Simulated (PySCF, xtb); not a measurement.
B(H)2(F)(SH2) (BFH₄S), SMILES BF.S (of its parts, which are bonded in the computed structure), neutral, multiplicity 1.

xtb with GFN2-xTB at its own geometry gives an orbital gap of 4.72 eV and a dipole moment of 3.14 D.

Coordinates come from a B3LYP-D3(BJ)/def2-TZVP optimisation.

Task: What does CAM-B3LYP/def2-TZVPD in PySCF give? (An estimate is asked for; the answer gives what the named calculation found.)

Result: gap 9.92 eV (levels -9.71 and 0.20 eV), dipole 2.28 D.
